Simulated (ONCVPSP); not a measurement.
LDA (Perdew-Wang 92) ONCV dataset for Er (Z = 68), scalar-relativistic all-electron reference.

| Property | Result |
| --- | --- |
| Element | Er (Z = 68) |
| Generator | ONCVPSP 4.0.1 |
| Type | optimised norm-conserving Vanderbilt (ONCV) |
| Functional | LDA (Perdew-Wang 92) |
| Relativity | scalar-relativistic |
| Frozen core | [Xe] |
| Valence charge | 14 |
| Reference configuration | 4f12 6s1.5 6p0.5 |
| Partial waves | 6s: rc 2.40 bohr, ncon 3, nbas 5, qcut 3.4 1/bohr, 2 projectors, debl 2.4 Ha; 6p: rc 3.55 bohr, ncon 3, nbas 7, qcut 2.4 1/bohr, 1 projector; d scattering state at 0.18 Ha: rc 3.65 bohr, ncon 5, nbas 8, qcut 2.4 1/bohr, 3 projectors, debl 0.4 Ha; 4f: rc 0.85 bohr, ncon 4, nbas 9, qcut 16.5 1/bohr, 2 projectors, debl 1.6 Ha |
| Local potential | polynomial inside 0.60 bohr (lpopt 5, dvloc0 0 Ha) |
| Core correction | polynomial model core, fcfact 0.65 |

Is a potential produced?

No. ONCVPSP 4.0.1 stopped with "test_data: must have ncon+3 <= nbas <= ncon+5, l= 0": the input breaks a rule of the program on the basis size: nbas must lie between ncon + 3 and ncon + 5.

The ONCVPSP run behind this lasted 0.01 s of wall time on one thread (processor not recorded).
